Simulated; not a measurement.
Born–Oppenheimer molecular dynamics of AlBCl3H3O (9 atoms, charge 0, multiplicity 1). It starts at the highest image of a converged band, a first-order saddle point between two minima.

Computed with UKS B3LYP/6-31G.

```json
{"ensemble": "NVE (velocity Verlet)", "time step": "0.5 fs", "steps asked": "200", "starting velocities drawn for": "300 K", "seed": "9578"}
```

First frame:

```xyz
9
Properties=species:S:1:pos:R:3
Al 0.083 -1.546 0.284
Cl 1.959 -0.174 0.524
H 0.130 -2.460 -1.020
H -0.574 -1.887 1.687
B 0.010 1.343 -0.006
O -0.687 0.141 -0.441
Cl 0.559 2.453 -1.320
Cl -0.393 1.977 1.624
H -1.086 0.154 -1.331
```

What does the run give?

All steps were run.

```
steps done                                               : 200
time covered                                             : 100 fs
mean temperature over the second half                    : 152 K
spread of the potential energy over the second half      : 4.2 meV per atom
mean potential energy of the second half above the start : 14.9 meV per atom
```

The conserved energy stayed within 0.055 meV per atom of its start (net change 0.039 meV per atom), so the integration is sound. A run of 0.1 ps of so small a system gives no equilibrium averages. The orbitals were unrestricted but ended closed-shell. Limits of this set-up: no polarisation functions.

What happens to the structure?

Between its relaxed ends the band would form Cl2–B5. These pairs go: Cl2–B5 2.53 → 2.41 Å. In the last frame they stand as before the step (other bonds may differ from the relaxed reactants and products). It ends as one piece, AlBCl3H3O. Pairs count as bonded within 1.25 times the sum of covalent radii (0.12 Å more for H–H). This is one draw of velocities; another would differ in detail.

How do temperature and energy run in time?


| time (fs) | T (K) | potential energy less start (eV) | conserved less start (meV/atom) |
| --- | --- | --- | --- |
| 0 | 300 | 0.000 | 0.00 |
| 5 | 231 | 0.063 | 0.03 |
| 10 | 159 | 0.127 | 0.03 |
| 15 | 118 | 0.165 | 0.04 |
| 20 | 111 | 0.171 | 0.05 |
| 25 | 165 | 0.122 | 0.02 |
| 30 | 130 | 0.154 | 0.05 |
| 35 | 156 | 0.130 | 0.01 |
| 40 | 133 | 0.152 | 0.03 |
| 45 | 132 | 0.152 | 0.02 |
| 50 | 137 | 0.147 | 0.02 |
| 55 | 121 | 0.162 | 0.04 |
| 60 | 179 | 0.109 | 0.02 |
| 65 | 152 | 0.134 | 0.05 |
| 70 | 143 | 0.142 | 0.03 |
| 75 | 90 | 0.190 | 0.04 |
| 80 | 86 | 0.194 | 0.04 |
| 85 | 162 | 0.125 | 0.02 |
| 90 | 205 | 0.086 | 0.03 |
| 95 | 228 | 0.066 | 0.01 |
| 100 | 157 | 0.129 | 0.04 |

Time of the run: 8.1 min on 2 threads of Intel(R) Xeon(R) 6975P-C (Granite Rapids) (shared host), peak memory 0.32 GiB.
